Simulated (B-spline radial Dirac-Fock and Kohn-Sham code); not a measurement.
**Ra²⁺: M5-N67N67 lines in intermediate coupling**

System: radium as Ra²⁺, [Xe] 4f14 5d10 6s2 6p6, inside a Watson sphere of charge -2 and radius 2.2 Å (a model of the Madelung potential; inside it an electron's potential energy is raised by 13.1 eV).

The computed values come from a radial B-spline solver: Dirac-Fock ΔSCF + Breit + QED. The two-hole levels come from diagonalising the Coulomb interaction among the jj configurations; intensities are independent-particle Coulomb rates. Kinetic energies are from the vacuum level. Correlation and solid-state effects are left out.

```csv
kinetic energy (eV),J,leading jj holes (weight),leading LS term (weight),intensity (%)
2474.7,0,N6N6 (0.89),¹S0 (0.75),0.3
2485.9,2,N6N6 (0.88),¹D2 (0.49),1.1
2490.2,1,N6N7 (1.00),³P1 (1.00),0.3
2490.7,4,N6N6 (0.98),³H4 (0.63),0.6
2491.5,6,N6N7 (0.96),¹I6 (0.97),43.9
2493.2,2,N6N7 (0.80),³P2 (0.56),1.2
2493.6,0,N7N7 (0.89),³P0 (0.75),0.4
2497.6,3,N6N7 (1.00),³F3 (1.00),2.7
2498.0,4,N6N7 (0.98),³F4 (0.35),6.6
2499.6,5,N6N7 (1.00),³H5 (1.00),9.2
2501.1,2,N7N7 (0.91),¹D2 (0.50),3.7
2505.7,4,N7N7 (1.00),³F4 (0.60),9.2
2507.1,6,N7N7 (0.96),³H6 (0.97),20.7
```

The strongest line, by its leading LS label ¹I6, lies at 2491.5 eV. The mean weight of the leading component is 0.94 in jj and 0.74 in LS coupling, so jj labels describe these levels better.
